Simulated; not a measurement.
Results of a calculation; reference values are marked as such.
Lr4+, 99 electrons, occupied as [Xe] 4f14 5d10 5f14 6s1 6p6 (not the ground configuration).

Code: a radial shooting solver on a logarithmic mesh with Libxc functionals. Model: scalar-relativistic Kohn-Sham, LDA (Slater exchange, Perdew-Wang correlation), spin-polarised, spherical densities, finite nucleus; open shells are filled with parallel spins first (spin-orbit coupling, left out, can overturn this in heavy ions); Fermi nuclear charge, rms radius 5.95 fm (estimated from 0.836 A^(1/3) + 0.57 fm).

Energy parts (eV):
part                       energy
total                 -1019578.32
kinetic                1266863.56
electron-nucleus      -2640058.54
Hartree                 368937.60
exchange-correlation    -15320.93

Orbitals (lengths in bohr, moments of r in powers of bohr; r(max) is where P^2 peaks):
\begin{tabular}{lrrr}
orbital & occ. & eigenvalue (eV) & r(max) \\ \hline
1s up & 1 & -153681.8 & 0.006499 \\
1s down & 1 & -153681.7 & 0.006499 \\
2s up & 1 & -30106.72 & 0.04018 \\
2s down & 1 & -30106.65 & 0.04018 \\
2p up & 3 & -23868.73 & 0.03567 \\
2p down & 3 & -23868.66 & 0.03567 \\
3s up & 1 & -7896.592 & 0.1148 \\
3s down & 1 & -7896.532 & 0.1148 \\
3p up & 3 & -6207.740 & 0.1206 \\
3p down & 3 & -6207.681 & 0.1206 \\
3d up & 5 & -4990.837 & 0.09920 \\
3d down & 5 & -4990.779 & 0.09920 \\
4s up & 1 & -2168.795 & 0.2544 \\
4s down & 1 & -2168.708 & 0.2544 \\
4p up & 3 & -1619.856 & 0.2779 \\
4p down & 3 & -1619.760 & 0.2778 \\
4d up & 5 & -1156.378 & 0.2803 \\
4d down & 5 & -1156.275 & 0.2803 \\
4f up & 7 & -696.4072 & 0.2383 \\
4f down & 7 & -696.3087 & 0.2383 \\
5s up & 1 & -540.8967 & 0.5139 \\
5s down & 1 & -540.7292 & 0.5139 \\
5p up & 3 & -362.5289 & 0.5787 \\
5p down & 3 & -362.3211 & 0.5786 \\
5d up & 5 & -201.3009 & 0.6430 \\
5d down & 5 & -200.9860 & 0.6428 \\
5f up & 7 & -54.6761 & 0.7620 \\
5f down & 7 & -54.1677 & 0.7607 \\
6s up & 1 & -113.5296 & 1.067 \\
6s down & 0 & -112.8080 & 1.067 \\
6p up & 3 & -71.0543 & 1.296 \\
6p down & 3 & -70.4656 & 1.298 \\
\end{tabular}

The highest occupied level is 5f down at -54.168 eV. The configuration is held as typed, so some empty levels lie below it. Spin moment in Bohr magnetons: 1. The spin density at the nucleus is 4799 e/bohr^3 (1s 14, 2s 4, 3s 1, 4s -1, 5s -1, 6s 4783). The density falls to 0.001 e/bohr^3 at r = 3.08 bohr. Summed over all electrons, <r^2> = 43.20 bohr^2, which gives a Langevin (diamagnetic) susceptibility term of -34.2 x 10^-6 cm^3/mol. The electron density at the nucleus is 1.773e+07 e/bohr^3 (large components only).

The run behind this took 0.36 s of wall time on one thread (processor not recorded).
